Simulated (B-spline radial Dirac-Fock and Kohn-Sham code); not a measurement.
**Mt⁹⁹⁺: eigenvalues, ΔSCF and the reference**

System: the Mt⁹⁹⁺ ion, [He] 2s2 2p6 (predicted ground configuration).

The density-functional columns are spherical, spin-unpolarised Dirac-Kohn-Sham results without Breit or QED terms: −ε is minus the orbital energy of the initial state and ΔSCF the difference of two total energies. The reference in the last column comes from multi-electron Dirac-Fock with separately optimised hole states, Breit and Lamb-shift corrections added in first order. All numbers are from an atomic code on a B-spline grid, in eV; a selection of levels is shown. For the 1s level of heavy atoms much of the gap between ΔSCF and the reference is the Breit and QED part, -1318.0 eV here; for other levels the error of the functional can be larger.

```
level    LDA −ε  LDA ΔSCF  Dirac-Fock
   1s  189594.2  190733.8    189363.6
   2s   46814.4   47096.5     47002.5
2p1/2   46074.9   46439.1     46128.7
2p3/2   36501.2   36762.5     36668.8
```

For the outermost level NIST gives 36700 ± 500 eV (theoretical); the differences from it are LDA −ε -198.81, LDA ΔSCF +62.47, Dirac-Fock -31.18 eV.

Values without a named source are computed, but for edge energies of neutral atoms, which are taken from tables.
